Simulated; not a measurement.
The chromium ion Cr3+, configuration [Ar] 3d3.

Calculated with a radial shooting solver on a logarithmic mesh with Libxc functionals: scalar-relativistic Kohn-Sham, Wu-Cohen GGA, spin-polarised, spherical densities, finite nucleus; open shells are filled with parallel spins first; Fermi nuclear charge, rms radius 3.6452 fm.

Energy parts (hartree):
total: -1048.25991
kinetic: 1058.95892
electron-nucleus: -2472.11531
Hartree: 412.15604
exchange-correlation: -47.25956

Orbitals (lengths in bohr, moments of r in powers of bohr; <r^-3> diverges for s and p1/2):
[
 {"orbital": "1s up", "occ.": "1", "eigenvalue (hartree)": "-217.4890", "<r^4>": "0.00007602", "<r^-3>": "-"},
 {"orbital": "1s down", "occ.": "1", "eigenvalue (hartree)": "-217.4895", "<r^4>": "0.00007602", "<r^-3>": "-"},
 {"orbital": "2s up", "occ.": "1", "eigenvalue (hartree)": "-26.00067", "<r^4>": "0.01817", "<r^-3>": "-"},
 {"orbital": "2s down", "occ.": "1", "eigenvalue (hartree)": "-25.94935", "<r^4>": "0.01805", "<r^-3>": "-"},
 {"orbital": "2p up", "occ.": "3", "eigenvalue (hartree)": "-22.09553", "<r^4>": "0.01422", "<r^-3>": "361.3"},
 {"orbital": "2p down", "occ.": "3", "eigenvalue (hartree)": "-22.05606", "<r^4>": "0.01410", "<r^-3>": "362.3"},
 {"orbital": "3s up", "occ.": "1", "eigenvalue (hartree)": "-4.18601", "<r^4>": "1.316", "<r^-3>": "-"},
 {"orbital": "3s down", "occ.": "1", "eigenvalue (hartree)": "-4.05832", "<r^4>": "1.332", "<r^-3>": "-"},
 {"orbital": "3p up", "occ.": "3", "eigenvalue (hartree)": "-3.12495", "<r^4>": "1.805", "<r^-3>": "45.41"},
 {"orbital": "3p down", "occ.": "3", "eigenvalue (hartree)": "-2.99940", "<r^4>": "1.845", "<r^-3>": "45.00"},
 {"orbital": "3d up", "occ.": "3", "eigenvalue (hartree)": "-1.48584", "<r^4>": "4.797", "<r^-3>": "4.007"},
 {"orbital": "3d down", "occ.": "0", "eigenvalue (hartree)": "-1.36562", "<r^4>": "5.345", "<r^-3>": "3.921"}
]

The highest occupied level is 3d up at -40.432 eV. The density falls to 0.001 e/bohr^3 at r = 2.77 bohr. Spin moment in Bohr magnetons: 3. Summed over all electrons, <r^2> = 13.21 bohr^2, which gives a Langevin (diamagnetic) susceptibility term of -10.5 x 10^-6 cm^3/mol. The electron density at the nucleus is 1.15e+04 e/bohr^3 (large components only). For comparison, the ionisation energy in NIST's Atomic Spectra Database is 49.16 eV (semi-empirical). In exact Kohn-Sham theory the highest level is minus the ionisation energy, but local and semilocal functionals leave it too shallow, through self-interaction and a potential that decays too fast; potentials with the right tail come closer.

The run behind this took 0.12 s (wall time) on one thread (processor not recorded).
